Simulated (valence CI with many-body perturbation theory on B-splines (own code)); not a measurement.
**Which ion has this spectrum?**

A relativistic CI+MBPT calculation for an atom or ion with 14 electrons gives these levels (Ry):

```tsv
J	Parity	E	g
0	even	0.00	
1	even	50.71	1.48
2	even	51.50	1.15
2	odd	66.38	1.50
1	odd	68.63	1.05
2	odd	70.00	0.75
1	odd	74.12	0.89
2	odd	83.11	1.28
3	odd	83.27	1.10
1	even	86.06	0.45
2	even	86.73	1.11
3	even	98.76	1.33
2	even	99.99	1.03
2	even	102.87	1.31
```

The energies are calculated, and their last digits are not significant.

Which is it?
A. Bi69+
B. Pb68+
C. At71+
D. Po70+

C. At71+, ground level (3s^2 3p1/2^2) J=0.

Timing: the run behind this took 2.3 min on one thread of Intel Xeon Platinum 8259CL (Skylake/Cascade Lake). The host was shared with other jobs, which can slow a run.
